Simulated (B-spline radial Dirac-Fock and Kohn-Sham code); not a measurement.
**How the binding energies of Cf⁴²⁺ add up**

System: Cf⁴²⁺ in the configuration [Kr] 4d10 4f10; nuclear rms radius 5.8435 fm (A = 251).

Input of the calculation (task.json; shells as n, l, electrons):

```json
{"items": [{
  "Z": 98,
  "q": 42,
  "cfg": [[1, 0, 2], [2, 0, 2], [2, 1, 6], [3, 0, 2], [3, 1, 6], [3, 2, 10], [4, 0, 2], [4, 1, 6], [4, 2, 10], [4, 3, 10]],
  "A": 251,
  "rrms": 5.8435,
  "do": ["binding"]
}]}
```

Command: `python xray_run.py task.json out`

Calculated with a radial finite-basis atomic code, using ΔSCF Dirac-Fock with Breit, self-energy and vacuum polarisation, finite nucleus, configuration average. No correlation. Energies are counted from the vacuum level.

All terms are in eV, carry their sign (relaxation lowers the binding energy) and add up to the binding energy; ⟨r⟩ is the mean radius of the orbital in the initial state.

| subshell | −ε (Koopmans) | relaxation | Gaunt | retardation | QED | binding energy | ⟨r⟩ (bohr) |
| --- | --- | --- | --- | --- | --- | --- | --- |
| K (1s) | 137633.5 | -86.84 | -663.91 | 64.48 | -321.79 | 136625.5 | 0.012 |
| L1 (2s) | 27864.7 | -43.37 | -84.57 | 6.80 | -55.67 | 27687.9 | 0.051 |
| L2 (2p1/2) | 26964.6 | -49.50 | -141.30 | 12.77 | -6.28 | 26780.3 | 0.041 |
| L3 (2p3/2) | 21689.0 | -42.28 | -86.72 | 21.37 | -7.76 | 21573.6 | 0.052 |
| M1 (3s) | 8444.6 | -17.59 | -18.18 | 1.56 | -13.20 | 8397.2 | 0.133 |
| M2 (3p1/2) | 8035.5 | -19.14 | -29.56 | 2.21 | -1.95 | 7987.0 | 0.125 |
| M3 (3p3/2) | 6779.5 | -15.79 | -17.91 | 4.58 | -2.22 | 6748.1 | 0.144 |
| M4 (3d3/2) | 6149.1 | -19.12 | -13.65 | 1.42 | 0.77 | 6118.5 | 0.124 |
| M5 (3d5/2) | 5905.3 | -18.01 | -9.92 | 1.54 | 0.19 | 5879.1 | 0.129 |
| N1 (4s) | 3353.8 | -3.63 | -5.29 | 0.52 | -3.83 | 3341.6 | 0.282 |
| N2 (4p1/2) | 3164.3 | -3.86 | -8.28 | 0.66 | -0.54 | 3152.2 | 0.279 |
| N3 (4p3/2) | 2800.8 | -2.84 | -4.87 | 1.34 | -0.64 | 2793.8 | 0.311 |
| N4 (4d3/2) | 2502.5 | -3.22 | -3.36 | 0.38 | 0.19 | 2496.5 | 0.303 |
| N5 (4d5/2) | 2434.7 | -2.90 | -2.37 | 0.42 | 0.04 | 2429.9 | 0.312 |
| N6,7 (4f) | 2050.7 | -3.60 | -0.77 | 0.09 | 0.16 | 2046.6 | 0.292 |

For the deepest level, K (1s), the Breit terms make up -0.439 % of the binding energy, QED -0.236 % and orbital relaxation -0.064 %.

Spin-orbit splittings: 2p 5206.7 eV, 3p 1238.9 eV, 3d 239.4 eV, 4p 358.4 eV, 4d 66.61 eV.

Going to the tabulated ground configuration of the next ion removes an electron from N6,7 (4f), computed at 2046.6 eV. NIST lists 1960 ± 100 eV as the ionisation energy of this species (theoretical), -86.62 eV from the computed value, within the stated uncertainty.
